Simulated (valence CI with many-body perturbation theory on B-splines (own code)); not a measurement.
Values are calculated unless marked as measured or tabulated.
## Hyperfine factors and g values of No XXXVII

Method: valence CI with perturbative core correlation (CI+MBPT): six valence electrons over a frozen Dirac-Fock core [Kr] 4d10 4f14, radial functions for each j: 9 s, 9 p, 8 d, 6 f, 3 g, 1 h, with the one-electron correlation potential Σ1, the two-electron term Σ2, the three-electron term Σ3, Breit, model QED; selected CI, second order for the rest, scaled by the run's own slope (own B-spline code, finite nucleus).

The last digits are not significant, and no measured levels were compared; by estimate large intervals hold to a few tenths of a per cent, small ones and those within an open d or f shell to about a per cent. Among the levels kept, up to 320 cm⁻¹ of a level comes from second order outside the variational space, and about a tenth of that is noise between levels of different J, which matters for small intervals. The list stops below the first excitations out of the core.

A/g_I is the dipole constant over the nuclear g factor μ/I (μ in nuclear magnetons, uniformly magnetised nucleus), B/Q the quadrupole constant per barn. Both hold the static response of the core; the bare values leave it out. Large factors of s and p1/2 electrons are usually good to 5 to 10 %; those of open d and f shells near neutrality can be off by tens of per cent, and small factors of p3/2, d and f electrons come from cancelling terms and can be off by a factor of two or in sign, in half-filled shells by more. B is blank for J = 1/2, where it vanishes, and for nearly pure S terms. Energies count from the lowest level. Levels with J = 0 are left out.

Levels are named by their leading jj configuration (3d3/2^4 stands for four electrons in 3d with j = 3/2), which in mixed levels can hold well under half, so a name can repeat and another be missing.

```csv
Level,E (eV),g,A/g_I (MHz),A/g_I bare,B/Q (MHz/b),B/Q bare
(5s^2 5p1/2^2 5p3/2^2) J=2,0.00,1.338,48800,44800,9380,9000
(5s^2 5p1/2^2 5p3/2 5d3/2) J=2,134.72,1.048,37700,35100,-2200,-2200
(5s^2 5p1/2 5p3/2^3) J=1,137.08,1.498,-192000,-187000,-58300,-55600
(5s^2 5p1/2^2 5p3/2 5d3/2) J=1,137.33,1.116,32800,30100,-52000,-49100
(5s^2 5p1/2^2 5p3/2 5d3/2) J=3,137.65,1.097,36300,33700,123000,117000
(5s^2 5p1/2 5p3/2^3) J=2,140.22,1.156,290000,278000,-126000,-120000
(5s^2 5p1/2^2 5p3/2 5d5/2) J=4,160.08,1.256,22800,20900,124000,117000
(5s^2 5p1/2^2 5p3/2 5d5/2) J=2,162.96,1.244,19400,18100,-75800,-72600
(5s^2 5p1/2^2 5p3/2 5d5/2) J=3,170.58,1.207,20100,18700,-2250,-3060
(5s^2 5p1/2^2 5p3/2 5d5/2) J=1,173.26,1.055,-25800,-23500,15200,14000
(5s 5p1/2^2 5p3/2^3) J=2,228.56,1.488,689000,662000,-115000,-110000
(5s 5p1/2^2 5p3/2^3) J=1,237.62,1.177,-572000,-554000,-42900,-40800
```

Cost: the run behind this took 9.9 min on one thread of Intel Xeon at 2.3 GHz. The host was shared with other jobs, which can slow a run.
